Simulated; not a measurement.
All-electron atom: Fr26+ in [Kr] 4d10 4f14 5s1.

All-electron calculation, non-relativistic Kohn-Sham, LB94 model potential, spin-polarised, spherical densities, point nucleus; open shells are filled with parallel spins first (spin-orbit coupling, left out, can overturn this in heavy ions); relativity is left out, which matters for an element this heavy. Program: a radial shooting solver on a logarithmic mesh with Libxc functionals.

Energy parts (eV):
kinetic: 604786.75
electron-nucleus: -1393248.41
Hartree: 194504.48
(The LB94 potential has no energy functional, so no total or exchange-correlation energy is given.)

Orbitals (lengths in bohr, moments of r in powers of bohr; <r^-3> diverges for s and p1/2; r(90%) holds 90 % of the orbital's charge):
\begin{tabular}{lrrrrrr}
orbital & occ. & eigenvalue (eV) & <r> & r(90%) & <1/r> & <r^-3> \\ \hline
1s up & 1 & -90327.31 & 0.01738 & 0.0309 & 86.49 & - \\
1s down & 1 & -90326.86 & 0.01738 & 0.0309 & 86.48 & - \\
2s up & 1 & -16043.28 & 0.07284 & 0.111 & 20.46 & - \\
2s down & 1 & -16043.06 & 0.07284 & 0.111 & 20.46 & - \\
2p up & 3 & -15522.24 & 0.06144 & 0.0990 & 20.52 & 23740 \\
2p down & 3 & -15522.07 & 0.06144 & 0.0990 & 20.52 & 23740 \\
3s up & 1 & -4454.937 & 0.1820 & 0.265 & 8.020 & - \\
3s down & 1 & -4454.738 & 0.1820 & 0.265 & 8.020 & - \\
3p up & 3 & -4201.296 & 0.1728 & 0.257 & 7.988 & 5314 \\
3p down & 3 & -4201.119 & 0.1728 & 0.257 & 7.988 & 5314 \\
3d up & 5 & -3726.761 & 0.1500 & 0.231 & 7.937 & 962.2 \\
3d down & 5 & -3726.603 & 0.1500 & 0.231 & 7.937 & 962.2 \\
4s up & 1 & -1558.842 & 0.3909 & 0.556 & 3.600 & - \\
4s down & 1 & -1558.883 & 0.3912 & 0.556 & 3.597 & - \\
4p up & 3 & -1443.752 & 0.3908 & 0.562 & 3.528 & 1343 \\
4p down & 3 & -1443.841 & 0.3911 & 0.562 & 3.525 & 1341 \\
4d up & 5 & -1229.964 & 0.3879 & 0.571 & 3.384 & 223.0 \\
4d down & 5 & -1230.122 & 0.3883 & 0.572 & 3.380 & 222.5 \\
4f up & 7 & -936.4168 & 0.3752 & 0.578 & 3.153 & 56.29 \\
4f down & 7 & -936.6166 & 0.3758 & 0.580 & 3.150 & 56.16 \\
5s up & 1 & -768.7315 & 0.7408 & 1.03 & 1.859 & - \\
5s down & 0 & -770.9589 & 0.7401 & 1.03 & 1.862 & - \\
5p up & 0 & -719.9581 & 0.7579 & 1.06 & 1.805 & 430.8 \\
5p down & 0 & -722.1207 & 0.7570 & 1.06 & 1.808 & 432.7 \\
6s up & 0 & -465.7128 & 1.203 & 1.65 & 1.153 & - \\
6s down & 0 & -466.0428 & 1.202 & 1.65 & 1.154 & - \\
\end{tabular}

The highest occupied level is 5s up at -768.73 eV. The configuration is held as typed, so some empty levels lie below it. Spin moment in Bohr magnetons: 1. For comparison, the ionisation energy in NIST's Atomic Spectra Database is 850 eV (theoretical). In exact Kohn-Sham theory the highest level is minus the ionisation energy, but local and semilocal functionals leave it too shallow, through self-interaction and a potential that decays too fast; potentials with the right tail come closer. The spin density at the nucleus is 456.0 e/bohr^3 (1s 1.4, 2s 0.2, 3s 0.1, 4s 2.0, 5s 452.2). The electron density at the nucleus is 4.743e+05 e/bohr^3. The density falls to 0.001 e/bohr^3 at r = 1.45 bohr. Summed over all electrons, <r^2> = 6.597 bohr^2, which gives a Langevin (diamagnetic) susceptibility term of -5.22 x 10^-6 cm^3/mol.

Cost: the calculation behind this needed 0.32 s on one thread (processor not recorded).
